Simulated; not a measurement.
Values are calculated unless marked as measured or tabulated.
The curium ion Cm2+, configuration [Rn] 5f8. Level of theory: scalar-relativistic Kohn-Sham, LDA (Slater exchange, VWN5 correlation), spin-polarised, spherical densities, finite nucleus; open shells are filled with parallel spins first (spin-orbit coupling, left out, can overturn this in heavy ions); Fermi nuclear charge, rms radius 5.8153 fm; hard spherical wall at 12 bohr (a radial shooting solver on a logarithmic mesh with Libxc functionals).

Normalised radial functions P(r) = r R(r), r in bohr:

```
   r/bohr * 7s down (the largest magnitude, 0.609, reaches the edge; | marks zero)
 0.002531                             | *
 0.003458                             | *
 0.004762                             | *
 0.006506                             | *
 0.008888                             | *
  0.01224                             |*
  0.01672                            *|
  0.02284                           * |
  0.03146                          *  |
  0.04298                          *  |
  0.05871                             *
  0.08086                             |   *
   0.1105                             |    *
   0.1521                             *
   0.2078                       *     |
   0.2839                         *   |
    0.391                             |    *
   0.5341                             |        *
   0.7297                           * |
    1.005               *             |
    1.373                    *        |
    1.876                             |         *
    2.583                             |                         *
    3.529                             |                          *
    4.859                             |              *
    6.639                             |    *
    9.069                             |*
```

7s down (empty): eigenvalue -14.728 eV, 6 radial nodes at r = 0.0142, 0.0591, 0.152, 0.331, 0.697, 1.62 bohr, <r> = 3.38 bohr, 90 % of the charge inside 4.82 bohr.

Run time: the calculation behind this needed 0.37 s on one thread (processor not recorded).
